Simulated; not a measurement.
`NC#C[TeH]` + `B1N[SiH2]1` → `[TeH]B1N[SiH2]1` + `C#CN`  (formal exchange of groups at a Te–C bond)

Computed with an electronic-structure code on PBE0-D4/def2-TZVP structures; ΔE is electronic, products minus reactants. CCSD(T)/CBS is the MP2 limit (def2-TZVPP, def2-QZVPP) plus CCSD(T) − MP2 in def2-TZVPP, frozen cores. This one scheme is used for every species. Elements past krypton have def2 core potentials. For Te outer-core shells are correlated without core-valence functions, which leaves a few kJ/mol of doubt a bond. Each species was taken in one conformer, which may not be the lowest.

`NC#C[TeH]`:

```xyz
7

N    -0.052   -1.587   -0.765
C    -0.006   -0.348   -0.284
C     0.031    0.753    0.222
Te    0.109    2.669    0.791
H    -0.900   -1.880   -1.223
H     0.792   -1.965   -1.165
H     0.026    2.358    2.425
```

`B1N[SiH2]1`:

Cartesian coordinates in Å:
```
B -0.701 -0.906 -0.041
N 0.449 -0.480 0.585
Si -0.020 0.849 -0.462
H -1.378 -1.881 -0.027
H 1.106 -0.841 1.261
H 0.937 1.156 -1.557
H -0.392 2.103 0.241
```

`[TeH]B1N[SiH2]1`:

```xyz
8

Te    1.826    1.777   -0.998
B     0.390    0.462   -0.136
N    -0.404    0.443    0.998
Si   -0.773   -1.045    0.151
H     2.087    0.787   -2.298
H    -0.583    1.026    1.800
H    -2.158   -1.157   -0.370
H    -0.384   -2.293    0.852
```

`C#CN`:

Cartesian coordinates in Å:
```
C -1.009 0.795 -0.663
C -0.200 0.078 -0.137
N 0.671 -0.776 0.425
H -1.721 1.432 -1.127
H 1.614 -0.719 0.069
H 0.646 -0.809 1.433
```

```csv
species,CCSD(T)/CBS(def2) energy (Eh)
`NC#C[TeH]`,-400.25023
`B1N[SiH2]1`,-370.97252
`[TeH]B1N[SiH2]1`,-638.72259
`C#CN`,-132.52893
```

(1) Work out ΔE.

Largest T1 diagnostic among the species: 0.014.

Answers

(1) ΔE = (-638.72259) + (-132.52893) − (-400.25023) − (-370.97252) = -0.02877 Eh = -75.5 kJ/mol.

The D4 term adds −3.5 kJ/mol with B3LYP and −1.9 kJ/mol with PBE0; it sums over pairs of atoms, weighted by their polarisabilities, and B3LYP, whose exchange is more repulsive, gets the larger term. Leaving LDA and LC-ωPBE aside and taking each functional with its dispersion term where it has one, the values, not all of them listed here, spread over 8.9 kJ/mol, from PBE-QIDH to B97M-V.

B3LYP here is the variant with VWN-RPA as its local correlation; programs differ in this.

Wall-clock times of runs on species here (6 to 8 atoms): PBE0-D4/def2-TZVPP single point (4 runs), 0.6 to 4.1 s each; LC-wPBE/def2-TZVPP single point (3 runs), 1.7 to 3.7 s each; MP2/def2-QZVPP single point (3 runs), 8.5 to 23 s each; PBE0-D4/def2-TZVP relaxation (4 runs), 4.1 to 36 s each; PBE0-D4/def2-TZVP vibrational analysis (4 runs), 15 s to 3 min each; CCSD(T)/def2-QZVPP single point, 2.9 min. They ran on 2 threads of Arm Neoverse V1 (where recorded). Some hosts were shared with other jobs. The program was a development build.
